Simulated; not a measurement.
Values are calculated unless marked as measured or tabulated.
Question: Ionisation of Db2+, [Rn] 5f14 6d2 7s1, to Db3+, [Rn] 5f14 6d2, under several functionals. Dirac Kohn-Sham, spin-unpolarised, spherical densities, finite nucleus; open shells fill j = l - 1/2 first; a radial shooting solver on a logarithmic mesh with Libxc functionals. Known Delta-SCF values: revPBE 24.119 eV. What does BLYP give, and what is its highest occupied eigenvalue?

Answer: 24.402 eV by Delta-SCF; the 6d3/2 eigenvalue is -19.200 eV. NIST: 23 eV (theoretical).

Beside tabulated values, note that spin-unpolarised runs miss the spin-polarisation part of the exchange energy of open shells.

Time and hardware: 18 timed runs behind this took 0.22 to 0.24 s of wall time each (median 0.23 s), on one thread (processor not recorded).
